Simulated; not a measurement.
**Nudged elastic band run: CH₃B₂ClO**

Input file:

```yaml
crystal:
  periodic: [false, false, false]
  atoms:
    - { symbol: O, position_ang: [0.26038, 2.457209, -0.016993] }
    - { symbol: C, position_ang: [0.511819, 1.345316, 0.088217] }
    - { symbol: B, position_ang: [0.704188, -0.119877, 0.157237] }
    - { symbol: B, position_ang: [-0.781382, -0.807667, -0.277252] }
    - { symbol: Cl, position_ang: [-2.30188, 0.050505, -0.323911] }
    - { symbol: H, position_ang: [0.759456, -0.435903, 1.351019] }
    - { symbol: H, position_ang: [1.690557, -0.485138, -0.471547] }
    - { symbol: H, position_ang: [-0.843138, -2.004445, -0.50676] }
basis:
  gaussian: { orbitals: def2-SVP }
hamiltonian:
  xc: lda
neb:
  order_check: false
  images: 7
  f_tol: 0.2
  max_iterations: 60
  initial_path: idpp
  final_atoms:
    - { symbol: O, position_ang: [0.19445826, 2.45378094, 0.19929651] }
    - { symbol: C, position_ang: [0.4701823, 1.34307636, 0.22871311] }
    - { symbol: B, position_ang: [0.67913441, -0.12146411, 0.246942] }
    - { symbol: B, position_ang: [-0.80352253, -0.80817656, -0.19776481] }
    - { symbol: Cl, position_ang: [-2.10837796, 0.05821144, -0.97019939] }
    - { symbol: H, position_ang: [1.18410049, -0.50655813, 1.29434074] }
    - { symbol: H, position_ang: [1.35932827, -0.4113548, -0.74421416] }
    - { symbol: H, position_ang: [-0.97530325, -2.00751514, -0.057104] }
```

Command:

```bash
$ dft run input.yaml --threads 1 --pin off --max-ram 2048MiB --backend cpu --events-out ev --progress --plain --runs-dir out
```

Output, in part (warnings, iteration lines, the closing report on the highest movable image, with atoms numbered from 0):

```
NEB end point (image 0): max|allowed force component| = 6.187e-3 eV/Å (the criterion of neb.relax_end_points is 4.000e-2)
NEB end point (image 8): max|allowed force component| = 8.910e-3 eV/Å (the criterion of neb.relax_end_points is 4.000e-2)
NEB iter   1: max|band force component| = 7.024e-1 eV/Å  barrier→ = 0.0216 eV  barrier← = 0.0215 eV  Δτ_max = 0.0282 Å  (242 SCF iters)
NEB iter   2: max|band force component| = 3.245e-1 eV/Å  barrier→ = 0.0058 eV  barrier← = 0.0057 eV  CI = image 4  Δτ_max = 0.0137 Å  (218 SCF iters)
NEB iter   3: max|band force component| = 9.261e-2 eV/Å  barrier→ = 0.0020 eV  barrier← = 0.0019 eV  CI = image 4  Δτ_max = 0.0000 Å  (415 SCF iters)
Total energy: -16920.60011515 eV, -621.8205850370 hartree
Atom 0 at     0.207978     2.453438     0.146091 Å, force     0.003357    -0.020565     0.001932 eV/Å
Atom 1 at     0.473002     1.342235     0.220844 Å, force    -0.006206     0.027639    -0.002020 eV/Å
Atom 2 at     0.668669    -0.124072     0.258456 Å, force    -0.005623    -0.009867     0.004611 eV/Å
Atom 3 at    -0.776194    -0.803105    -0.319608 Å, force     0.092580    -0.038765     0.012297 eV/Å
Atom 4 at    -2.178312     0.083023    -0.852375 Å, force    -0.062963     0.030569    -0.018326 eV/Å
Atom 5 at     0.867867    -0.492504     1.415143 Å, force     0.001388     0.003221     0.001898 eV/Å
Atom 6 at     1.597254    -0.439912    -0.484607 Å, force    -0.002191     0.000232    -0.000940 eV/Å
Atom 7 at    -0.860264    -2.019103    -0.383934 Å, force    -0.020342     0.007537     0.000547 eV/Å
Dipole moment:     0.079700     0.151053     0.035338 e Å
```

The run converged. The threshold of 0.2 eV/Å is loose, so the images may lie well off the minimum-energy path. The top lies less than 8 meV above the higher end, about what the thresholds resolve: that end is a shoulder or a very shallow well. Another band between the same ends (7 images) ends at a top of the same energy, where a vibrational analysis finds 1 clearly imaginary mode.

Final band (atoms are numbered from 1 in the order of the input):

```json
{"image": "0", "path coordinate (Å)": "0.00", "energy (eV)": "0.000", "dihedral H6–B3–B4–Cl5 (°)": "96"}
{"image": "1", "path coordinate (Å)": "0.13", "energy (eV)": "0.000", "dihedral H6–B3–B4–Cl5 (°)": "102"}
{"image": "2", "path coordinate (Å)": "0.27", "energy (eV)": "0.001", "dihedral H6–B3–B4–Cl5 (°)": "108"}
{"image": "3", "path coordinate (Å)": "0.40", "energy (eV)": "0.002", "dihedral H6–B3–B4–Cl5 (°)": "113"}
{"image": "4", "path coordinate (Å)": "0.54", "energy (eV)": "0.002", "dihedral H6–B3–B4–Cl5 (°)": "119"}
{"image": "5", "path coordinate (Å)": "0.67", "energy (eV)": "0.002", "dihedral H6–B3–B4–Cl5 (°)": "125"}
{"image": "6", "path coordinate (Å)": "0.81", "energy (eV)": "0.001", "dihedral H6–B3–B4–Cl5 (°)": "131"}
{"image": "7", "path coordinate (Å)": "0.94", "energy (eV)": "0.000", "dihedral H6–B3–B4–Cl5 (°)": "137"}
{"image": "8", "path coordinate (Å)": "1.08", "energy (eV)": "0.000", "dihedral H6–B3–B4–Cl5 (°)": "143"}
```

Time of the run: 69 s on 1 thread of Arm Neoverse N1 (shared host), peak memory 0.11 GiB.
